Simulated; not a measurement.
Initial-state core-level shifts of the protactinium ion Pa+ when its valence configuration changes from [Rn] 5f2 7s2. Method: Dirac Kohn-Sham, PBE, spin-unpolarised, spherical densities, point nucleus; open shells are shared between the two j in proportion to 2j + 1; computed with a radial shooting solver on a logarithmic mesh with Libxc functionals. Shifts are changes of the shell-averaged eigenvalues in eV (positive: less bound).

| valence | 2s | 2p | 3d | 6s |
|---|---|---|---|---|
| 5f2 7s1.5 7p0.5 | -0.644 | -0.644 | -0.642 | -0.644 |
| 5f2 6d1 7s1 | +1.324 | +1.323 | +1.310 | +1.319 |
| 5f1 6d1 7s2 | -4.611 | -4.586 | -4.943 | -2.916 |
| 5f1.5 6d0.5 7s2 | -2.236 | -2.224 | -2.394 | -1.441 |
| 5f2 7s1 7p1 | -1.276 | -1.276 | -1.272 | -1.274 |
| 5f1 7s2 7p1 | -7.527 | -7.499 | -7.847 | -5.680 |
| 5f1 6d1 7s1 7p1 | -5.894 | -5.868 | -6.226 | -4.177 |
| 5f3 7s1 | +4.997 | +4.977 | +5.235 | +3.811 |
| 5f1.5 6d1.5 7s1 | -0.810 | -0.799 | -0.979 | -0.055 |

Cost: 10 timed runs behind this took 0.29 to 0.34 s of wall time each (median 0.32 s), on one thread (processor not recorded).
